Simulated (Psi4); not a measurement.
Two rigid molecules brought together: ClF ··· H3B (SMILES FCl and B). Monomers: optimised at B3LYP-D3(BJ) (def2-TZVP), held rigid. Orientation: a higher rigid-body minimum at GFN2-xTB (searched outside a hard wall at short contacts). Only R, the distance of the centres of mass, is varied, so the lowest point isn't the relaxed dimer. The shortest distances reach bonding range, where SAPT0 and rigid monomers are unreliable.

Geometry at R = 2.59 Å (first 2 atoms: monomer A):
```
6

F      0.8205     0.0000     0.0000
Cl    -0.8205     0.0000     0.0000
B     -1.7892    -1.8204    -1.0063
H     -1.7923    -1.2891    -2.0703
H     -0.8848    -2.5285    -0.6978
H     -2.6904    -1.6437    -0.2507
```

Computed with: PBE/def2-TZVP, counterpoise-corrected (Psi4); PBE-D3(BJ)/def2-TZVP, counterpoise-corrected (Psi4); M06-2X/def2-TZVP, counterpoise-corrected (Psi4); CCSD(T)/aug-cc-pVDZ = Psi4 1.11 with DF-CCSD(T)/aug-cc-pVDZ, frozen core, counterpoise-corrected.

Interaction energies in kcal/mol; the last columns give the difference from CCSD(T):

```tsv
R / Å	PBE/def2-TZVP	PBE-D3(BJ)/def2-TZVP	M06-2X/def2-TZVP	CCSD(T)/aug-cc-pVDZ	PBE/def2-TZVP − CCSD(T)/aug-cc-pVDZ	PBE-D3(BJ)/def2-TZVP − CCSD(T)/aug-cc-pVDZ	M06-2X/def2-TZVP − CCSD(T)/aug-cc-pVDZ
1.99	6.82	5.64	18.43	32.39	-25.58	-26.75	-13.96
2.20	-5.46	-6.59	3.94	12.64	-18.10	-19.24	-8.70
2.38	-7.55	-8.65	-0.27	5.45	-13.00	-14.11	-5.72
2.59	-6.78	-7.84	-1.86	1.60	-8.37	-9.44	-3.46
2.78	-5.34	-6.34	-2.44	0.02	-5.36	-6.36	-2.45
2.97	-3.96	-4.89	-2.63	-0.68	-3.28	-4.20	-1.95
3.31	-2.16	-2.93	-2.03	-0.96	-1.21	-1.98	-1.07
3.60	-1.25	-1.88	-1.21	-0.80	-0.45	-1.07	-0.41
4.08	-0.50	-0.91	-0.45	-0.45	-0.05	-0.46	0.00
4.81	-0.11	-0.30	-0.15	-0.13	0.02	-0.16	-0.02
5.75	0.01	-0.06	0.00	-0.02	0.02	-0.04	0.02
7.09	0.02	0.00	0.02	0.01	0.01	-0.01	0.02
```

PBE/def2-TZVP is furthest from CCSD(T)/aug-cc-pVDZ at 1.99 (-25.58 kcal/mol, below); its mean absolute difference over the points is 6.29 kcal/mol.

PBE-D3(BJ)/def2-TZVP is furthest from CCSD(T)/aug-cc-pVDZ at 1.99 (-26.75 kcal/mol, below); its mean absolute difference over the points is 6.98 kcal/mol.

M06-2X/def2-TZVP is furthest from CCSD(T)/aug-cc-pVDZ at 1.99 (-13.96 kcal/mol, below); its mean absolute difference over the points is 3.15 kcal/mol.
